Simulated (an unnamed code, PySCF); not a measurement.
Reaction 2 R1 → P1, each structure at its B3LYP-D3(BJ)/def2-SVP stationary point, reached from a drawn start (curvature not checked).
R1: Br3Ga (SMILES [Br][Ga]([Br])[Br]), charge 0, multiplicity 1.
P1, Br6Ga2 (SMILES [Br][Ga-]1([Br])[Br+][Ga-]([Br])([Br])[Br+]1) (charge 0, multiplicity 1):
```xyz
8

Ga     1.730    -0.002     0.001
Ga    -1.730     0.002    -0.001
Br     0.002     1.812     0.006
Br    -0.002    -1.812    -0.001
Br     2.815    -0.007     2.016
Br     2.813     0.002    -2.015
Br    -2.818    -0.001     2.013
Br    -2.810     0.006    -2.019
```

P less R. No zero-point or thermal terms; no spin–orbit coupling.

Correlated levels freeze the cores. In cc and def2 sets filled d and f shells under p-block atoms count as core. CBS: X⁻³ extrapolation of the correlation energy, Hartree–Fock from the larger set.

Programs: unnamed code; PySCF for the D3/D4 terms. Each number belongs to the level named beside it.

What reaction energy does SCS-MP2/cc-pVQZ give?

-20.9 kcal/mol

What is the computed reaction energy (r2SCAN-D3(BJ)/def2-TZVPP)?

-23.2 kcal/mol

Give the reaction energy at the level MP2/CBS(cc-pVTZ, cc-pVQZ) + ΔCCSD(T)/cc-pVTZ.

-22.6 kcal/mol
